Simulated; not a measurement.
## One step, several reactants

1,2-elimination: in every member these bonds form or tighten: H–S; these break or loosen: H–O, S–Si. Only the spectator groups change.

Gas-phase electronic energies, without zero-point energy, by CCSD(T) at an estimated basis limit (MP2 extrapolated from triple and quadruple zeta, plus CCSD(T) − MP2 in triple zeta); the program, def2-TZVPP and QZVPP, frozen cores, on PBE0-D4/def2-TZVP structures. Extrapolation: Hartree–Fock as exp(−7.88 √X), correlation as X^−2.97. All energies, in kJ/mol, count from the reactant; the end structure is reached by relaxing down from the saddle. Brackets give SMILES, or, where every atom is bracketed, only which atoms are joined. Steps whose reference was doubtful or whose search ended elsewhere are left out.

| reactants | products | saddle | end structure |
| --- | --- | --- | --- |
| SiH₂SOF₂ ([OH][Si]([F])([F])[SH]) | SiOF₂ ([O][Si]([F])[F]) + H₂S, still joined by a dative S–Si bond | ? | 206.9 |
| SiH₄SO ([OH][SiH2][SH]) | SiH₂O ([O][SiH2]) + H₂S, still joined by a dative S–Si bond | 227.4 | 211.0 |
| SiH₄SO₃ ([OH][Si]([OH])([OH])[SH]) | SiH₂O₃ ([O][Si]([OH])[OH]) + H₂S, still joined by a dative S–Si bond | 210.7 | 194.7 |
| CH₆OSSi ([CH3][SiH]([OH])[SH]) | CH₄OSi ([CH3][SiH][O]) + H₂S, still joined by a dative S–Si bond | 225.7 | 211.3 |

Problem. What is the height of the saddle for SiH₂SOF₂ ([OH][Si]([F])([F])[SH])? (An estimate is asked for; the value comes from the calculation.)

Solution. Computed: 228.0 kJ/mol relative to the reactant, the highest of the series.

The T1 diagnostic stays at or below 0.017.

For scale, one of the runs: CCSD(T)/def2-TZVPP, 233 basis functions, launched by `dft run in.yaml --threads 4 --pin off --events-out ev --progress --plain --max-ram 9574MiB`. The run took 2 min on 4 CPU threads of an Arm Neoverse V2 (shared host), with 4.1 GiB of host memory at its peak.
